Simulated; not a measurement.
Reactions of C3H9BO, SMILES `CCCBO`.

Calculated with an electronic-structure code (gas phase, PBE0-D4/def2-TZVP geometries, no zero-point term in ΔE). CCSD(T)/CBS is the MP2 limit (def2-TZVPP, def2-QZVPP) plus CCSD(T) − MP2 in def2-TZVPP, frozen cores. This one scheme is used for every species. DFT in def2-TZVPP. For Br, Ga outer-core shells are correlated without core-valence functions, which leaves a few kJ/mol of doubt a bond. Scalar relativity is left out up to krypton. One conformer a species, not always the lowest.

| reaction | CCSD(T)/CBS(def2) (eV) |
| --- | --- |
| `CCCBO` + H₂O → `OBCCO` + CH₄ | 0.42 |
| `CCCBO` + `OCF` → `CCOCF` + `CBO` | ? |
| `CCCBO` + H–F → `CCCF` + `BO` | 0.88 |
| `CCCBO` + `COB(N)Br` → `CCCBN` + `COB(O)Br` | -0.06 |
| `CCCBO` + `C=CC[SiH3]` → `OBC[SiH3]` + `C=CCCC` | ? |
| `CCCBO` + `OB(S)Cl` → `COB(S)Cl` + `CCBO` | 0.59 |
| `CCCBO` + H₂O → `OBCO` + ethane | ? |
| `CCCBO` + `BC` → `CBCBO` + ethane | -0.69 |
| `CCCBO` + `C[C](=O)[GaH2]` → `O[BH][GaH2]` + `CCCC(C)=O` | 0.23 |
| `CCCBO` + `FB([SiH3])Br` → `OBB(F)[SiH3]` + `CCCBr` | 1.83 |

(1) Fill in the missing values. (Estimate.)

Largest T1 diagnostic: 0.017, for `C[C](=O)[GaH2]`.

Results:

(1) Computed: `CCCBO` + `OCF` → `CCOCF` + `CBO`: +0.21 eV; `CCCBO` + `C=CC[SiH3]` → `OBC[SiH3]` + `C=CCCC`: -0.22 eV; `CCCBO` + H₂O → `OBCO` + ethane: +0.59 eV.

Wall-clock times of runs on species here: PBE0-D4/def2-TZVP vibrational analysis (19 runs), 0.8 s to 4 min each. They ran on 2 to 4 threads of various Arm Neoverse and Intel Xeon processors (where recorded). Some shared hosts; development build.
